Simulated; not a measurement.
**Ligand exchange: C4H9Cl + GaH2(NH2) → C4H11N + GaH2Cl**

Species: C4H9Cl (2-chloro-2-methylpropane) `CC(C)(C)Cl`, singlet; GaH2(NH2), singlet; C4H11N (tert-butylamine) `CC(C)(C)N`, singlet; GaH2Cl `[Cl][GaH2]`, singlet. The partners trade Cl for NH2: C–Cl and Ga–NH2 bonds give way to C–NH2 and Ga–Cl.

Shapes, held fixed at every level: PBE0-D4/def2-TZVP. Flexible molecules stand in one conformer, not always the lowest. Programs: an electronic-structure code. The zero-point and thermal change to 298 K, harmonic and unscaled (PBE0-D4/def2-TZVP), is +3.8 kJ/mol.

```csv
level,kind,ΔH(298 K) (kJ/mol),less CCSD(T)/def2-TZVPP
SPW92/def2-TZVPP,LDA,-47.0,+6.1
PBE-D4/def2-TZVPP,GGA,-50.3,+2.8
r2SCAN-D4/def2-TZVPP,meta-GGA,-53.1,0.0
PBE0-D4/def2-TZVPP,global hybrid,-57.5,-4.4
r2SCAN0-D4/def2-TZVPP,global hybrid,-58.6,-5.5
MP2/def2-TZVPP,perturbation theory,-49.0,+4.1
CCSD/def2-SVP,coupled cluster or CI,-67.8,-14.7
CCSD(T)/def2-TZVPP,coupled cluster or CI,-53.1,0.0
```

The highest level, CCSD(T)/def2-TZVPP, gives ΔH(298 K) = -53.1 kJ/mol; the levels span -67.8 to -47.0. The column of differences is taken from that level and isn't an error. No measured value is set beside it here. Relativity is left out for Ga. Outer-core shells of Ga are correlated, in sets that cover them unevenly.

Cost: 32 timed runs behind this (inputs of 4 to 16 atoms) took 0.25 s to 10 min of wall time each (median 2.5 s), on 4 threads of various AMD EPYC, Arm Neoverse and Intel Xeon processors (where recorded). Some hosts were shared, and the program was a development build.
